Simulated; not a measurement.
Values are calculated unless marked as measured or tabulated.
All-electron atom: Rg I in [Rn] 5f14 6d10 7s1 (a chosen configuration; the ground configuration is not known).

Level of theory: Dirac Kohn-Sham, revPBE, spin-unpolarised, spherical densities, finite nucleus; Fermi nuclear charge, rms radius 6.05 fm (estimated from 0.836 A^(1/3) + 0.57 fm) (a radial shooting solver on a logarithmic mesh with Libxc functionals).

Energy parts (Ry):
part                        energy
total                  -92396.5863
kinetic                130521.8524
electron-nucleus      -254634.4869
Hartree                 33098.6078
exchange-correlation    -1382.5596

Orbitals (lengths in bohr, moments of r in powers of bohr; r(90%) holds 90 % of the orbital's charge):
[
 {"orbital": "1s1/2", "occ.": "2", "eigenvalue (Ry)": "-13723.34", "r(90%)": "0.0190", "<r^2>": "0.0001456", "small-component weight": "2.01e-01"},
 {"orbital": "2s1/2", "occ.": "2", "eigenvalue (Ry)": "-2774.996", "r(90%)": "0.0662", "<r^2>": "0.002070", "small-component weight": "4.95e-02"},
 {"orbital": "2p1/2", "occ.": "2", "eigenvalue (Ry)": "-2704.256", "r(90%)": "0.0559", "<r^2>": "0.001336", "small-component weight": "5.02e-02"},
 {"orbital": "2p3/2", "occ.": "4", "eigenvalue (Ry)": "-1947.330", "r(90%)": "0.0735", "<r^2>": "0.002484", "small-component weight": "3.81e-02"},
 {"orbital": "3s1/2", "occ.": "2", "eigenvalue (Ry)": "-740.8504", "r(90%)": "0.162", "<r^2>": "0.01367", "small-component weight": "1.74e-02"},
 {"orbital": "3p1/2", "occ.": "2", "eigenvalue (Ry)": "-705.8582", "r(90%)": "0.154", "<r^2>": "0.01193", "small-component weight": "1.75e-02"},
 {"orbital": "3p3/2", "occ.": "4", "eigenvalue (Ry)": "-523.3171", "r(90%)": "0.186", "<r^2>": "0.01790", "small-component weight": "1.39e-02"},
 {"orbital": "3d3/2", "occ.": "4", "eigenvalue (Ry)": "-467.9864", "r(90%)": "0.165", "<r^2>": "0.01311", "small-component weight": "1.38e-02"},
 {"orbital": "3d5/2", "occ.": "6", "eigenvalue (Ry)": "-436.4219", "r(90%)": "0.173", "<r^2>": "0.01463", "small-component weight": "1.30e-02"},
 {"orbital": "4s1/2", "occ.": "2", "eigenvalue (Ry)": "-209.8785", "r(90%)": "0.334", "<r^2>": "0.06153", "small-component weight": "6.76e-03"},
 {"orbital": "4p1/2", "occ.": "2", "eigenvalue (Ry)": "-192.7210", "r(90%)": "0.332", "<r^2>": "0.05968", "small-component weight": "6.69e-03"},
 {"orbital": "4p3/2", "occ.": "4", "eigenvalue (Ry)": "-140.9422", "r(90%)": "0.391", "<r^2>": "0.08382", "small-component weight": "5.30e-03"},
 {"orbital": "4d3/2", "occ.": "4", "eigenvalue (Ry)": "-114.1228", "r(90%)": "0.388", "<r^2>": "0.07970", "small-component weight": "5.07e-03"},
 {"orbital": "4d5/2", "occ.": "6", "eigenvalue (Ry)": "-105.6740", "r(90%)": "0.404", "<r^2>": "0.08660", "small-component weight": "4.79e-03"},
 {"orbital": "4f5/2", "occ.": "6", "eigenvalue (Ry)": "-70.45611", "r(90%)": "0.387", "<r^2>": "0.07446", "small-component weight": "4.43e-03"},
 {"orbital": "4f7/2", "occ.": "8", "eigenvalue (Ry)": "-67.98123", "r(90%)": "0.394", "<r^2>": "0.07749", "small-component weight": "4.31e-03"},
 {"orbital": "5s1/2", "occ.": "2", "eigenvalue (Ry)": "-53.42237", "r(90%)": "0.651", "<r^2>": "0.2393", "small-component weight": "2.54e-03"},
 {"orbital": "5p1/2", "occ.": "2", "eigenvalue (Ry)": "-45.78800", "r(90%)": "0.667", "<r^2>": "0.2485", "small-component weight": "2.43e-03"},
 {"orbital": "5p3/2", "occ.": "4", "eigenvalue (Ry)": "-31.11305", "r(90%)": "0.786", "<r^2>": "0.3461", "small-component weight": "1.87e-03"},
 {"orbital": "5d3/2", "occ.": "4", "eigenvalue (Ry)": "-19.96121", "r(90%)": "0.849", "<r^2>": "0.3929", "small-component weight": "1.63e-03"},
 {"orbital": "5d5/2", "occ.": "6", "eigenvalue (Ry)": "-17.87134", "r(90%)": "0.886", "<r^2>": "0.4280", "small-component weight": "1.52e-03"},
 {"orbital": "5f5/2", "occ.": "6", "eigenvalue (Ry)": "-4.80976", "r(90%)": "1.09", "<r^2>": "0.6101", "small-component weight": "1.08e-03"},
 {"orbital": "5f7/2", "occ.": "8", "eigenvalue (Ry)": "-4.38186", "r(90%)": "1.12", "<r^2>": "0.6410", "small-component weight": "1.04e-03"},
 {"orbital": "6s1/2", "occ.": "2", "eigenvalue (Ry)": "-9.16029", "r(90%)": "1.34", "<r^2>": "1.016", "small-component weight": "7.35e-04"},
 {"orbital": "6p1/2", "occ.": "2", "eigenvalue (Ry)": "-6.46533", "r(90%)": "1.46", "<r^2>": "1.172", "small-component weight": "6.40e-04"},
 {"orbital": "6p3/2", "occ.": "4", "eigenvalue (Ry)": "-3.53344", "r(90%)": "1.82", "<r^2>": "1.802", "small-component weight": "4.21e-04"},
 {"orbital": "6d3/2", "occ.": "4", "eigenvalue (Ry)": "-0.59518", "r(90%)": "2.70", "<r^2>": "3.644", "small-component weight": "2.18e-04"},
 {"orbital": "6d5/2", "occ.": "6", "eigenvalue (Ry)": "-0.39503", "r(90%)": "3.03", "<r^2>": "4.505", "small-component weight": "1.80e-04"},
 {"orbital": "7s1/2", "occ.": "1", "eigenvalue (Ry)": "-0.61046", "r(90%)": "3.81", "<r^2>": "7.563", "small-component weight": "9.55e-05"}
]

The highest occupied level is 6d5/2 at -5.375 eV. The density falls to 0.001 e/bohr^3 at r = 4.37 bohr. Summed over all electrons, <r^2> = 78.80 bohr^2, which gives a Langevin (diamagnetic) susceptibility term of -62.4 x 10^-6 cm^3/mol.

The calculation behind this took 0.2 s of wall time on one thread (processor not recorded).
